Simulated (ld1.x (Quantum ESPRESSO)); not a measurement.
# Pseudopotential generation for zirconium: ultrasoft, PBE, scalar-relativistic.

zirconium, ultrasoft, made with ld1.x (Quantum ESPRESSO) 7.5 (PBE, scalar-relativistic). Core [Kr], reference 4d2 5s2 5p0. Waves: 5s (bound): rcut 2.45, rcutus 2.90 bohr; 5s channel at 4.05 Ry: rcut 2.45, rcutus 2.90 bohr; 5p (bound, empty): rcut 4.20, rcutus 4.55 bohr; 5p channel at 1.6 Ry: rcut 4.20, rcutus 4.55 bohr; 4d (bound): rcut 2.20, rcutus 2.50 bohr; 4d channel at 1.15 Ry: rcut 2.20, rcutus 2.50 bohr. Local part: all-electron potential smoothed inside 3.45 bohr (lloc = -1). Core correction: a·sin(br)/r model core, default radius (core density twice the valence density). Augmentation charge: built from norm-conserving waves at rcut, not smoothed further.

(1) Does this generation succeed?

Answers

(1) No. ld1.x (Quantum ESPRESSO) 7.5 stopped with "run_pseudo: Errors in PS-KS equation": the pseudo-atom solver did not find the valence states with the expected number of nodes, which is the usual sign of a ghost state. Before that it printed "Warning: n=1, l=0 expected 0 nodes, found 1".

The calculation behind this lasted 0.66 s of wall time on one thread (processor not recorded).
